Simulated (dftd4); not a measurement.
CH$_{3}$Cl$_{2}$Si, charge +1, singlet, at a GFN2-xTB geometry (a state made from the parent by changing its charge); D4 for revpbe (dftd4).

dftd4 was given this input:
```
$ dftd4 mol.xyz --func revpbe --charge 1 --json dftd4.json --noedisp --grad

# file mol.xyz
7

C     -2.08200778    -0.48866782     0.01871865
Si    -0.25403364    -0.06381636     0.00098180
Cl     1.08435686    -1.48028020    -0.01201696
Cl     0.29715166     1.80615433    -0.00016767
H     -2.54526617    -0.21905203     0.97103995
H     -2.26109881    -1.55404497    -0.13856457
H     -2.63076215     0.05867264    -0.75139352
```

The log (banner, timings and long lists left out):

```
                    ____  _____ _____     ____  _  _
      -------------|  _ \|  ___|_   _|---|  _ \| || |------------
     |             | | | | |_    | | ___ | | | | || |_           |
     |             | |_| |  _|   | ||___|| |_| |__   _|          |
     |             |____/|_|     |_|     |____/   |_|            |
     |             ===================================           |
     |            E. Caldeweyher, S. Ehlert & S. Grimme          |
     |          Mulliken Center for Theoretical Chemistry        |
     |                    University of Bonn                     |
      -----------------------------------------------------------

Rational (Becke-Johnson) damping: revpbe-D4-ATM
---------------------
  s6         1.0000
  s8         1.7468
  s9         1.0000
  a1         0.5363
  a2         3.0726
 alp        16.0000
--------------------

Dispersion energy:      -1.6869187370680E-02 Eh

Gradient norm:           2.6244337419538E-03 Eh/a0
--------------------------------------------------
     #    Z           dE/dx      dE/dy      dE/dz
--------------------------------------------------
     1    6 C    -1.129E-03 -2.663E-04  1.061E-05
     2   14 Si    4.019E-04  9.211E-05 -4.281E-06
     3   17 Cl    1.101E-03 -1.140E-03 -9.520E-06
     4   17 Cl    4.725E-04  1.523E-03  1.474E-07
     5    1 H    -2.699E-04 -2.794E-05  1.601E-04
     6    1 H    -2.806E-04 -1.795E-04 -2.622E-05
     7    1 H    -2.954E-04 -1.526E-06 -1.308E-04
--------------------------------------------------

Virial:
--------------------------------------------------
      component           x          y          z
--------------------------------------------------
          x       1.074E-02  4.312E-04 -6.670E-05
          y       4.312E-04  9.163E-03  1.406E-05
          z      -6.670E-05  1.406E-05  4.870E-04
--------------------------------------------------

[Info] Dispersion results written to 'dftd4.txt'
[Info] JSON dump of results written to 'dftd4.json'
```
